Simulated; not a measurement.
Effect of the nuclear size on neutral radium, [Rn] 7s2. Calculated with a radial shooting solver on a logarithmic mesh with Libxc functionals: Dirac Kohn-Sham, PBE, spin-unpolarised, spherical densities, finite nucleus; Fermi nuclear charge, rms radius 5.7211 fm. The rms radius is varied about that value; shifts are against it.

| rms radius (fm) | total energy shift (eV) | density at nucleus (e/bohr^3) | 1s1/2 shift (meV) | 2s1/2 shift (meV) | 5p1/2 shift (meV) | 6s1/2 shift (meV) | 6p1/2 shift (meV) | 7s1/2 shift (meV) | 7p1/2 (empty) shift (meV) |
|---|---|---|---|---|---|---|---|---|---|
| 5.1261 | -48.2 | 4.69e+06 | -18900 | -3050 | 0.498 | -6.67 | 1.12 | -0.322 | 0.381 |
| 5.2062 | -41.9 | 4.653e+06 | -16400 | -2650 | 0.432 | -5.79 | 0.969 | -0.279 | 0.331 |
| 5.7211 | 0 | 4.434e+06 | 0.000 | 0.000 | 0.000 | 0.000 | 0.000 | 0.000 | 0.000 |
| 5.8985 | 14.9 | 4.366e+06 | 5830 | 941 | -0.151 | 2.06 | -0.344 | 0.099 | -0.117 |
| 7.0942 | 121 | 3.972e+06 | 47300 | 7640 | -1.19 | 16.7 | -2.79 | 0.805 | -0.952 |

Slopes of the eigenvalues against <r^2> in GHz/fm^2, as finite differences over the two radii next to the reference (eigenvalue slopes, not the field-shift constants of lines): 1s1/2 700000, 2s1/2 113000, 5p1/2 -18.3, 6s1/2 247, 6p1/2 -41.3, 7s1/2 11.9, 7p1/2 (empty) -14.1.

Timing: 5 timed runs behind this needed 0.18 to 0.19 s of wall time each (median 0.18 s), on one thread (processor not recorded).
